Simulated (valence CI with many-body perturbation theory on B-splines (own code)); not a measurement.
# Hyperfine factors and g values of Hs68+

Computed by relativistic CI+MBPT: four valence electrons over a frozen Dirac-Fock core [Kr], a basis of 7 s, 7 p, 8 d, 6 f, 4 g, 1 h functions for each j, with the one-electron correlation potential Σ1 (screened to all orders), the two-electron term Σ2, the three-electron term Σ3, Breit, model QED; selected single and double excitations, second order for the rest, scaled by the run's own slope (own B-spline code, finite nucleus).

The last digits are not significant, and no measured levels were compared; by estimate large intervals hold to a few tenths of a per cent, small ones and those within an open d or f shell to about a per cent. Excitations out of the core, of the other parity, are not computed and may begin above about 238 eV (a cautious bound); beyond it only levels of the ground parity were kept, without lifetimes.

A/g_I is the dipole constant over the nuclear g factor μ/I (μ in nuclear magnetons, uniformly magnetised nucleus), B/Q the quadrupole constant per barn. Both hold the static response of the core; the bare values leave it out. Large factors of s and p1/2 electrons are usually good to 5 to 10 %; those of open d and f shells near neutrality can be off by tens of per cent, and small factors of p3/2, d and f electrons come from cancelling terms and can be off by a factor of two or in sign, in half-filled shells by more. B is blank for J = 1/2, where it vanishes, and for nearly pure S terms. Energies count from the lowest level. Levels with J = 0 are left out.

Levels are named by their leading jj configuration (3d3/2^4 stands for four electrons in 3d with j = 3/2), which in mixed levels can hold well under half, so a name can repeat and another be missing. Letters in brackets count levels of one name in rising energy.

```
                    Level  E (× 10³ cm⁻¹)      g  A/g_I (MHz)  A/g_I bare  B/Q (MHz/b)  B/Q bare
      (4d3/2^3 4d5/2) J=1          1015.3  1.490       -20600      -15500        20100     19100
      (4d3/2^3 4d5/2) J=4          1082.5  1.044        77100       78200        -5400     -6850
      (4d3/2^3 4d5/2) J=2          1104.4  1.161        51400       53600       101000     98000
      (4d3/2^3 4d5/2) J=3          1119.1  1.082        69600       71000        78700     75600
(4d3/2^2 4d5/2^2) J=2 [a]          2073.5  1.357         4670        8360        40900     39500
(4d3/2^2 4d5/2^2) J=4 [a]          2097.4  1.125        59900       61700       -42700    -42200
(4d3/2^2 4d5/2^2) J=3 [a]          2106.1  1.195        43200       45600        15300     14600
    (4d3/2^2 4d5/2^2) J=5          2125.9  1.080        68100       69400        64500     61700
    (4d3/2^2 4d5/2^2) J=6          2144.6  1.059        73600       74800        84100     80400
    (4d3/2^2 4d5/2^2) J=1          2156.4  1.010        86900       87700        17500     16700
(4d3/2^2 4d5/2^2) J=3 [b]          2166.0  1.029        81800       82800        10700     10300
(4d3/2^2 4d5/2^2) J=4 [b]          2176.1  1.030        79000       79900        -8860     -7910
(4d3/2^2 4d5/2^2) J=2 [b]          2184.4  1.058        73400       74500        48300     46600
(4d3/2^2 4d5/2^2) J=2 [c]          2251.4  0.946       100000      100000       -15300    -15100
(4d3/2^2 4d5/2^2) J=4 [c]          2278.2  1.162        51300       53400       124000    120000
(4d3/2^2 4d5/2^2) J=2 [d]          2352.4  1.068        73100       74400       -66100    -63400
  (4d3/2 4d5/2^3) J=4 [a]          3160.2  1.183        45500       47700       -87800    -85200
  (4d3/2 4d5/2^3) J=3 [a]          3164.4  1.244        29200       31900        13500     13600
  (4d3/2 4d5/2^3) J=1 [a]          3191.8  1.095        58600       59700        27800     26200
      (4d3/2 4d5/2^3) J=5          3204.3  1.130        57800       59600       -54900    -53300
      (4d3/2 4d5/2^3) J=6          3208.0  1.084        66800       68200       110000    107000
  (4d3/2 4d5/2^3) J=2 [a]          3245.0  1.042        78500       79600        58700     55800
  (4d3/2 4d5/2^3) J=3 [b]          3255.5  1.079        68400       69700        16800     17200
  (4d3/2 4d5/2^3) J=1 [b]          3333.1  1.362        10500       14600       -57600    -55200
  (4d3/2 4d5/2^3) J=3 [c]          3335.8  1.052        74400       75400       105000    100000
  (4d3/2 4d5/2^3) J=4 [b]          3337.3  1.049        74900       75900       104000    101000
  (4d3/2 4d5/2^3) J=2 [b]          3351.6  1.114        61400       63100      -140000   -135000
```

Run time: the calculation behind this took 41 s of wall time on one thread of Intel Xeon at 2.3 GHz. The host was shared, so the time is rough.
